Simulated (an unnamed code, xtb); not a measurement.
One start, two levels: CH8NSi2 (charge +1), drawn as [CH2+][Si@@H](N)[SiH3].

```xyz
12

N     -0.9399    -0.2955     1.6628
Si    -0.1175     1.3198    -1.0915
C      1.3356    -1.4173     0.1283
Si    -0.3152    -0.6094     0.0158
H     -1.8538     0.1973     1.5499
H     -0.2845     0.3832     2.1110
H     -1.4343     1.9680    -1.1801
H      0.3963     1.0564    -2.4436
H      0.8162     2.1985    -0.3718
H      1.4892    -2.3994    -0.3048
H      2.1541    -0.9089     0.6257
H     -1.2460    -1.4928    -0.7018
```
Charge +1, spin multiplicity 1.

With GFN2-xTB in xtb 6.7.1 the first stationary point (minimum) lies 80.6 kcal/mol below the start; it rearranges (lost Si2–Si4; formed Si2–C3), SMILES [NH2+]=[SiH]C[SiH3]; point group C1.

**Question.** What does PBE-D3(BJ)/def2-TZVP, restricted (unnamed code) give from the same start?

**Answer.** A different structure: the first stationary point (minimum) lies 76.1 kcal/mol below the start; it rearranges (formed Si2–C3); point group C1.
Distances (Å): N1–Si4 1.667, N1–H5 1.019, N1–H6 1.018, Si2–C3 1.905, Si2–Si4 2.610, Si2–H7 1.575, Si2–H8 1.483, Si2–H9 1.483, C3–Si4 1.833, C3–H10 1.098, C3–H11 1.097, Si4–H12 1.477; angles (°): Si4–N1–H5 122.8, Si4–N1–H6 124.3, H5–N1–H6 112.7, C3–Si2–Si4 44.6, C3–Si2–H7 94.3, C3–Si2–H8 116.3, C3–Si2–H9 113.8, Si4–Si2–H7 49.8, Si4–Si2–H8 123.4, Si4–Si2–H9 117.0, H7–Si2–H8 105.3, H7–Si2–H9 104.2, H8–Si2–H9 118.4, Si2–C3–Si4 88.5 (the first ones only). PBE-D3(BJ): Another start of this set ends 1.17 kcal/mol lower at this level (C[SiH2][SiH]=[NH2+]; C1). Bonds are judged by distance (1.2 times the sum of covalent radii, 1.32 for bridging hydrogen, 1.5 where pieces are held stiffly; atoms across a flat four-ring of two O, N, S or halogen bridges, and doubly bridged s-block atoms, are not joined).
